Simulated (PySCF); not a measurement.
**Potential energy of BAt along the bond**

Set-up: B aug-cc-pVDZ, At aug-cc-pVDZ-PP with ECP60; scalar-relativistic core potentials (PySCF 2.14). Energies in eV from B + At in their ground configurations at the same level. State: ¹Σ⁺ (singlet), closed shell.

Curves on a restricted Hartree–Fock reference rise too fast on stretching and do not dissociate correctly.

| R (Å) | BLYP | RHF-SCS-MP2 | RHF-CCSD(T) | PBE |
| --- | --- | --- | --- | --- |
| 1.932 | -2.472 | -2.196 |  | -2.835 |
| 2.021 | -2.970 | -2.677 | -2.756 | -3.314 |
| 2.111 | -3.258 | -2.942 | -3.036 | -3.582 |
| 2.179 | -3.373 | -3.038 | -3.142 | -3.682 |
| 2.246 | -3.423 | -3.067 | -3.180 | -3.716 |
| 2.313 | -3.423 | -3.047 | -3.167 | -3.701 |
| 2.403 | -3.364 | -2.961 | -3.091 | -3.621 |
| 2.515 | -3.225 | -2.790 | -2.931 | -3.457 |
| 2.650 | -2.999 | -2.529 | -2.681 | -3.202 |
| 2.830 | -2.651 | -2.136 |  | -2.817 |

Problem. Put a parabola through the three lowest points of the BLYP curve and estimate Re, k and ωe (reduced mass 10.46 u; 1 eV/Å² = 0.16022 mdyn/Å; ωe = 1302.8·√(k/μ) cm⁻¹).

Solution. Through R = 2.179, 2.246, 2.313 Å the second-order coefficient is 5.57 eV/Å², so Re ≈ 2.280 Å, k ≈ 1.78 mdyn/Å and ωe ≈ 538 cm⁻¹. A polynomial fit of higher order to the unrounded BLYP energies gives Re = 2.279 Å, k = 1.55 mdyn/Å, ωe = 502 cm⁻¹; anharmonicity and rounding make the difference.

The higher-order fit for each curve: BLYP: Re = 2.279 Å, ωe = 502 cm⁻¹, De = 3.43 eV; RHF-SCS-MP2: Re = 2.249 Å, ωe = 533 cm⁻¹, De = 3.07 eV; RHF-CCSD(T): Re = 2.260 Å, ωe = 525 cm⁻¹, De = 3.18 eV; PBE: Re = 2.256 Å, ωe = 525 cm⁻¹, De = 3.72 eV.

Correlated steps freeze 5 core orbitals. Correlated levels converge slowly with the basis: in double zeta they bind strong bonds too weakly, by up to about 1 eV, and carry superposition errors of some tenths. Spin–orbit coupling is left out, which matters for elements this heavy, above all for dissociation energies. Where the molecule has an RHF reference, its open-shell atoms are computed with UHF.
